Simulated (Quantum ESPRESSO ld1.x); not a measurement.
Input (ld1.x (Quantum ESPRESSO 7.5)):

```
 &input
    zed=48.0,
    iswitch=1,
    rel=1,
    lsd=1,
    dft='PZ',
    config='[Ar] 3d10 4s1.75 4p6 4d8 4f0.25 5s0 5p0 5d0 5f0',
    verbosity='high',
    prefix='ld1',
    max_out_wfc=37,
    file_charge='ld1.rho',
 /
```

Command: `OMP_NUM_THREADS=1 ld1.x < ld1.in > ld1.out`

Standard output:

```
     Program LD1 v.7.5 starts

     --------------------------- All-electron run ----------------------------

     scalar relativistic calculation

     atomic number is 48.00
     dft =PZ   lsd =1 sic =0 latt =0  beta=0.20 tr2=1.0E-14
     Exchange-correlation= PZ
                           (   1   1   0   0   0   0   0)
     mesh =2061 r(mesh) = 100.36354 a.u. xmin = -8.00 dx = 0.00800
     1 Ry =  13.60569312 eV, c = 137.03599908

     n l     nl                  e(Ry)          e(Ha)          e(eV)
     1 0     1S 1( 1.00)   -1951.573521700    -975.786760850 -26552.5104432
     2 0     2S 1( 1.00)    -293.499794394    -146.749897197  -3993.2681342
     2 1     2P 1( 3.00)    -263.965629771    -131.982814886  -3591.4353537
     3 0     3S 1( 1.00)     -58.153307291     -29.076653645   -791.2160531
     3 1     3P 1( 3.00)     -48.466341245     -24.233170623   -659.4181658
     3 2     3D 1( 5.00)     -33.265358584     -16.632679292   -452.5982605
     4 0     4S 1( 1.00)     -11.962245287      -5.981122644   -162.7546384
     4 1     4P 1( 3.00)      -9.059437205      -4.529718603   -123.2599225
     4 2     4D 1( 5.00)      -4.817953237      -2.408976619    -65.5515932
     4 3     4F 1( 0.25)      -1.429456935      -0.714728467    -19.4487524
     5 0     5S 1( 0.00)      -3.376442313      -1.688221156    -45.9388380
     5 1     5P 1( 0.00)      -2.672588962      -1.336294481    -36.3624253
     5 2     5D 1( 0.00)      -1.728605138      -0.864302569    -23.5188710
     5 3     5F 1( 0.00)      -0.869527420      -0.434763710    -11.8305232
     1 0     1S 2( 1.00)   -1951.565831597    -975.782915798 -26552.4058140
     2 0     2S 2( 1.00)    -293.460624871    -146.730312436  -3992.7352057
     2 1     2P 2( 3.00)    -263.933574079    -131.966787040  -3590.9992138
     3 0     3S 2( 1.00)     -58.122278205     -29.061139103   -790.7938809
     3 1     3P 2( 3.00)     -48.433146885     -24.216573443   -658.9665335
     3 2     3D 2( 5.00)     -33.224109585     -16.612054792   -452.0370393
     4 0     4S 2( 0.75)     -11.819446067      -5.909723033   -160.8117561
     4 1     4P 2( 3.00)      -8.917240825      -4.458620412   -121.3252422
     4 2     4D 2( 3.00)      -4.685160795      -2.342580398    -63.7448600
     4 3     4F 2( 0.00)      -1.368762477      -0.684381238    -18.6229622
     5 0     5S 2( 0.00)      -3.306158862      -1.653079431    -44.9825829
     5 1     5P 2( 0.00)      -2.611742863      -1.305871431    -35.5345719
     5 2     5D 2( 0.00)      -1.682218217      -0.841109108    -22.8877448
     5 3     5F 2( 0.00)      -0.842388574      -0.421194287    -11.4612804

     final scf error:  8.7E-15 reached in  27 iterations

     Etot =  -11167.892972 Ry,   -5583.946486 Ha, -151946.924602 eV
     Total magnetization:    2.50 Bohr mag.

     Ekin =   11618.595231 Ry,    5809.297616 Ha,  158079.041238 eV
     Encl =  -26829.426629 Ry,  -13414.713315 Ha, -365032.945385 eV
     Eh   =    4337.515039 Ry,    2168.757520 Ha,   59014.898538 eV
     Exc  =    -294.576613 Ry,    -147.288306 Ha,   -4007.918993 eV

     normalization and overlap integrals

     s(1S/1S) =  1.000000  <r> =   0.0304  <r2> =    0.0013  r(max) =   0.0197
     s(1S/2S) = -0.012066
     s(1S/3S) = -0.005008
     s(1S/4S) = -0.002221
     s(1S/5S) = -0.000918
     s(2S/2S) =  1.000000  <r> =   0.1318  <r2> =    0.0205  r(max) =   0.1118
     s(2S/3S) = -0.003061
     s(2S/4S) = -0.001308
     s(2S/5S) = -0.000537
     s(2P/2P) =  1.000000  <r> =   0.1149  <r2> =    0.0161  r(max) =   0.0893
     s(2P/3P) = -0.002503
     s(2P/4P) = -0.000996
     s(2P/5P) = -0.000391
     s(3S/3S) =  1.000000  <r> =   0.3589  <r2> =    0.1473  r(max) =   0.3239
     s(3S/4S) = -0.000867
     s(3S/5S) = -0.000348
     s(3P/3P) =  1.000000  <r> =   0.3575  <r2> =    0.1484  r(max) =   0.3163
     s(3P/4P) = -0.000727
     s(3P/5P) = -0.000279
     s(3D/3D) =  1.000000  <r> =   0.3348  <r2> =    0.1334  r(max) =   0.2652
     s(3D/4D) = -0.000473
     s(3D/5D) = -0.000177
     s(4S/4S) =  1.000000  <r> =   0.8687  <r2> =    0.8534  r(max) =   0.7936
     s(4S/5S) = -0.000213
     s(4P/4P) =  1.000000  <r> =   0.9394  <r2> =    1.0068  r(max) =   0.8393
     s(4P/5P) = -0.000168
     s(4D/4D) =  1.000000  <r> =   1.1399  <r2> =    1.5208  r(max) =   0.9463
     s(4D/5D) = -0.000104
     s(4F/4F) =  1.000000  <r> =   2.7050  <r2> =    8.7524  r(max) =   2.2814
     s(4F/5F) = -0.000030
     s(5S/5S) =  1.000000  <r> =   2.0953  <r2> =    4.9050  r(max) =   1.9132
     s(5P/5P) =  1.000000  <r> =   2.3897  <r2> =    6.3962  r(max) =   2.1745
     s(5D/5D) =  1.000000  <r> =   3.1670  <r2> =   11.2850  r(max) =   2.9003
     s(5F/5F) =  1.000000  <r> =   5.3554  <r2> =   33.9452  r(max) =   5.6339
     s(1S/1S) =  1.000000  <r> =   0.0304  <r2> =    0.0013  r(max) =   0.0197
     s(1S/2S) = -0.012066
     s(1S/3S) = -0.005009
     s(1S/4S) = -0.002222
     s(1S/5S) = -0.000909
     s(2S/2S) =  1.000000  <r> =   0.1318  <r2> =    0.0205  r(max) =   0.1118
     s(2S/3S) = -0.003061
     s(2S/4S) = -0.001309
     s(2S/5S) = -0.000532
     s(2P/2P) =  1.000000  <r> =   0.1149  <r2> =    0.0161  r(max) =   0.0893
     s(2P/3P) = -0.002504
     s(2P/4P) = -0.000995
     s(2P/5P) = -0.000386
     s(3S/3S) =  1.000000  <r> =   0.3588  <r2> =    0.1472  r(max) =   0.3239
     s(3S/4S) = -0.000867
     s(3S/5S) = -0.000344
     s(3P/3P) =  1.000000  <r> =   0.3574  <r2> =    0.1483  r(max) =   0.3163
     s(3P/4P) = -0.000727
     s(3P/5P) = -0.000276
     s(3D/3D) =  1.000000  <r> =   0.3347  <r2> =    0.1332  r(max) =   0.2652
     s(3D/4D) = -0.000471
     s(3D/5D) = -0.000175
     s(4S/4S) =  1.000000  <r> =   0.8686  <r2> =    0.8537  r(max) =   0.7936
     s(4S/5S) = -0.000211
     s(4P/4P) =  1.000000  <r> =   0.9401  <r2> =    1.0088  r(max) =   0.8393
     s(4P/5P) = -0.000167
     s(4D/4D) =  1.000000  <r> =   1.1459  <r2> =    1.5391  r(max) =   0.9539
     s(4D/5D) = -0.000102
     s(4F/4F) =  1.000000  <r> =   2.8236  <r2> =    9.5061  r(max) =   2.3936
     s(4F/5F) = -0.000028
     s(5S/5S) =  1.000000  <r> =   2.1092  <r2> =    4.9698  r(max) =   1.9286
     s(5P/5P) =  1.000000  <r> =   2.4085  <r2> =    6.4973  r(max) =   2.1920
     s(5D/5D) =  1.000000  <r> =   3.2075  <r2> =   11.5840  r(max) =   2.9236
     s(5F/5F) =  1.000000  <r> =   5.5462  <r2> =   36.3627  r(max) =   5.8171

     ------------------------ End of All-electron run ------------------------
```

Run on one thread of a shared host, so times are rough (Intel(R) Xeon(R) Processor @ 2.60GHz): 0.79 s of CPU time, 0.81 s wall, 27 iterations on 2061 mesh points.
